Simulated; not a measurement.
`[BH2][AlH][CH2][SiH3]` + `BO` → `B[O][AlH][BH2]` + `C[SiH3]` at 500 K and 1 bar (ligand exchange at the Al–C bond).

Calculated with an electronic-structure code (gas phase, PBE0-D4/def2-TZVP geometries, no zero-point term in ΔE). CBS: MP2 limit from def2 TZ/QZ plus the TZ coupled-cluster correction, frozen cores. This one scheme is used for every species. Each species was taken in one conformer, which may not be the lowest.

| species | CCSD(T)/CBS energy (Eh) | H − E (kJ/mol) | S (J/(mol·K)) |
| --- | --- | --- | --- |
| `[BH2][AlH][CH2][SiH3]` | -598.70247 | 257.1 | 453.8 |
| `BO` | -101.80414 | 113.6 | 256.0 |
| `B[O][AlH][BH2]` | -369.81639 | 180.5 | 403.3 |
| `C[SiH3]` | -330.73916 | 189.7 | 296.8 |

H − E and S are ideal-gas, rigid-rotor, harmonic terms from PBE0-D4/def2-TZVP, for one conformer and one mirror image of each species. 1 Eh = 2625.50 kJ/mol, R = 8.31446 J/(mol·K).

Task: By hand: ΔE, ΔH, ΔS and ΔG.

Result: ΔE = (-369.81639) + (-330.73916) − (-598.70247) − (-101.80414) = -0.04894 Eh = -128.5 kJ/mol. Δ(H − E) = 180.5 + 189.7 − 257.1 − 113.6 = -0.5, so ΔH = -129.0 kJ/mol. ΔS = 403.3 + 296.8 − 453.8 − 256.0 = -9.7 J/(mol·K). ΔG = -129.0 − 500 × (-9.7)/1000 = -124.2 kJ/mol.

Task: By hand: the equilibrium constant, and the temperature at which ΔG would vanish if ΔH and ΔS stayed fixed.

Result: log₁₀ K = −ΔG/(RT ln 10) = 13.0. ΔG = 0 at ΔH/ΔS = 13299 K, far beyond where these terms or the molecules hold.

The number of gas molecules stays the same, so ΔS is small and ΔH decides. A doubt of 5 kJ/mol in ΔE shifts log₁₀ K by 0.5 here. Other conformers and mirror images would add mixing entropy, several J/(mol·K) or more a flexible species. Modes under 60 cm⁻¹, often nearly free rotors, make the harmonic entropy too high. These are equilibria of isolated gas molecules and say nothing of rates. Largest T1 diagnostic: 0.014 (customary marks: 0.02 for closed shells, 0.045 for open ones).

Wall-clock times of runs on species here (5 to 12 atoms): PBE0-D4/def2-TZVP relaxation (4 runs), 2.9 to 26 s each; PBE0-D4/def2-TZVP vibrational analysis (4 runs), 13 s to 3.5 min each. They ran on 2 to 4 threads of Arm Neoverse V2 (where recorded). Some hosts were shared, and the program was a development build.
